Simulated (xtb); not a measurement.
C2H10Ga2O2, singlet, geometry from GFN2-xTB (such geometries of metal compounds can be far from the true shape); GFN2-xTB (xtb).

The xtb input:
```
$ xtb mol.xyz --gfn 2 --hess --json

# file mol.xyz
16

Ga     1.46277704    -0.25689119    -0.02286225
Ga    -1.46772919     0.28640224    -0.20417473
O      0.21763087     1.25248104     0.03527047
C      0.45917358     2.63707123     0.27971933
H      1.34972456     2.74675217     0.90595294
H      0.61718755     3.16656778    -0.66400551
H     -0.40255524     3.07195260     0.79505032
H      2.11469829    -0.48051900     1.35995838
H      2.22821843    -0.29267559    -1.36260812
O     -0.23089643    -1.22988886    -0.15459538
C     -0.49277585    -2.63188593    -0.12324978
H     -1.47069655    -2.80969659     0.33426539
H     -0.49192127    -3.04031612    -1.13771159
H      0.28025229    -3.13418361     0.46610250
H     -2.31657865     0.34140993     1.08565313
H     -2.03024358     0.49666626    -1.62596650
```

Q: Write the output that xtb gives for this input, abridged.

A: 
```
   ID    Z sym.   atoms
    1   31 Ga     1, 2
    2    8 O      3, 10
    3    6 C      4, 11
    4    1 H      5-9, 12-16

           -------------------------------------------------
          |                Calculation Setup                |
           -------------------------------------------------

molecular fragmentation (1/2 indicates fragments):
1111111111111112
# atoms in fragment 1/2:    15     1
 fragment masses (1/2) :      204.54        1.01
CMA distance (Bohr)    :   4.929
constraining FC (au)   :  0.0500

           -------------------------------------------------
          |                 G F N 2 - x T B                 |
           -------------------------------------------------

          ...................................................
          :                      SETUP                      :
          :.................................................:
          :  # basis functions                  46          :
          :  # atomic orbitals                  44          :
          :  # shells                           24          :
          :  # electrons                        36          :
          :  max. iterations                   250          :
          :  Hamiltonian                  GFN2-xTB          :
          :  restarted?                      false          :
          :  GBSA solvation                  false          :
          :  PC potential                    false          :
          :  electronic temp.          300.0000000     K    :
          :  accuracy                    1.0000000          :
          :  -> integral cutoff          0.2500000E+02      :
          :  -> integral neglect         0.1000000E-07      :
          :  -> SCF convergence          0.1000000E-05 Eh   :
          :  -> wf. convergence          0.1000000E-03 e    :
          :  Broyden damping             0.4000000          :
          :  net charge                          0          :
          :  unpaired electrons                  0          :
          ...................................................

 iter      E             dE          RMSdq      gap      omega  full diag
   1    -19.9717757 -0.199718E+02  0.130E+01    7.32       0.0  T
   2    -20.1248643 -0.153089E+00  0.978E+00    7.10       1.0  T
   3    -20.1247867  0.775848E-04  0.175E+00    6.81       1.0  T
   4    -20.1277588 -0.297211E-02  0.539E-01    6.89       1.0  T
   5    -20.1278653 -0.106516E-03  0.187E-01    6.89       1.0  T
[...]
         :: total energy             -19.995674850075 Eh    ::
[...]
       4    111.25    -0.96810 ( 96.08%)    -0.81953 (  3.92%)    -0.96227
       5    116.13    -0.94329 ( 96.68%)    -0.80681 (  3.32%)    -0.93876
       6    135.08    -0.85641 ( 98.16%)    -0.76205 (  1.84%)    -0.85467
       7    138.72    -0.84120 ( 98.34%)    -0.75416 (  1.66%)    -0.83975
       8    160.85    -0.75723 ( 99.07%)    -0.71033 (  0.93%)    -0.75680
       9    263.09    -0.48931 ( 99.87%)    -0.56460 (  0.13%)    -0.48940
      10    263.29    -0.48892 ( 99.87%)    -0.56438 (  0.13%)    -0.48902
   ------------------------------------------------------------------------

   temp. (K)  partition function   enthalpy   heat capacity  entropy
                                   cal/mol     cal/K/mol   cal/K/mol   J/K/mol
 298.15  VIB  0.334E+05             6110.828     33.275     39.404
         ROT  0.301E+06              888.752      2.981     28.050
         INT  0.100E+11             6999.580     36.256     67.454
         TR   0.285E+28             1481.254      4.968     41.847
         TOT                        8480.8338    41.2245   109.3002   457.3121

       T/K    H(0)-H(T)+PV         H(T)/Eh          T*S/Eh         G(T)/Eh
   ------------------------------------------------------------------------
    298.15    0.135151E-01    0.117778E+00    0.519321E-01    0.658455E-01
   ------------------------------------------------------------------------

         :::::::::::::::::::::::::::::::::::::::::::::::::::::
         ::                  THERMODYNAMIC                  ::
         :::::::::::::::::::::::::::::::::::::::::::::::::::::
         :: total free energy         -19.929829365834 Eh   ::
         ::.................................................::
         :: total energy              -19.995674850089 Eh   ::
         :: zero point energy           0.104262477583 Eh   ::
         :: G(RRHO) w/o ZPVE           -0.038416993328 Eh   ::
         :: G(RRHO) contrib.            0.065845484256 Eh   ::
         :::::::::::::::::::::::::::::::::::::::::::::::::::::

           -------------------------------------------------
          | TOTAL ENERGY              -19.995674850089 Eh   |
          | TOTAL ENTHALPY            -19.877897303504 Eh   |
          | TOTAL FREE ENERGY         -19.929829365834 Eh   |
          | GRADIENT NORM               0.000051657937 Eh/α |
          | HOMO-LUMO GAP               6.897545207402 eV   |
           -------------------------------------------------

normal termination of xtb
```
